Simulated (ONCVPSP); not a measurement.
## PBEsol ONCV dataset for Pu (Z = 94), fully relativistic all-electron reference.

ONCVPSP 4.0.1 input, shortened (lines: element, Z, core and valence counts, functional; n l f; lmax; l rc ep ncon nbas qcut; lloc lpopt rc5 dvloc0; l nproj debl; icmod fcfact rcfact), PBEsol, fully relativistic:

```
  Pu 94.00   13    4  -116133      upf
    1    0    2.00
    2    0    2.00
    2    1    6.00
    3    0    2.00
    3    1    6.00
    3    2   10.00
    4    0    2.00
    4    1    6.00
    4    2   10.00
    4    3   14.00
    5    0    2.00
    5    1    6.00
    5    2   10.00
    5    3    6.00
    6    0    2.00
    6    1    6.00
    7    0    2.00
    3
    0    1.80    0.00    3    6    5.50
    1    2.90    0.00    4    7    5.00
    2    2.50    0.33    3    8    3.30
    3    1.35    0.00    4    9   15.10
    3    5    1.35    0.00
    0    3    3.20
    1    2    2.50
    2    2    1.20
    3    0    0.30
    0    0.00    0.00
```

Open shells are filled in proportion to 2j + 1.

All-electron outer shells of the reference configuration (PBEsol, scalar-relativistic, ld1.x):

```json
{"shell": "6s", "level (eV)": "-49.08", "outermost node (bohr)": "0.75", "outermost maximum (bohr)": "1.29"}
{"shell": "6p", "level (eV)": "-22.41", "outermost node (bohr)": "0.85", "outermost maximum (bohr)": "1.56"}
{"shell": "7s", "level (eV)": "-3.88", "outermost node (bohr)": "1.69", "outermost maximum (bohr)": "3.47"}
{"shell": "5f", "level (eV)": "-2.00", "outermost node (bohr)": "0.42", "outermost maximum (bohr)": "0.99"}
```

Is a potential produced?

No. ONCVPSP 4.0.1 stopped with "oncvpsp_r: lschvkbb convergence ERROR, n= 4 l= 3": the bound-state solver with the separable projectors failed.

The ONCVPSP run behind this lasted 2.9 s of wall time on one thread (processor not recorded).
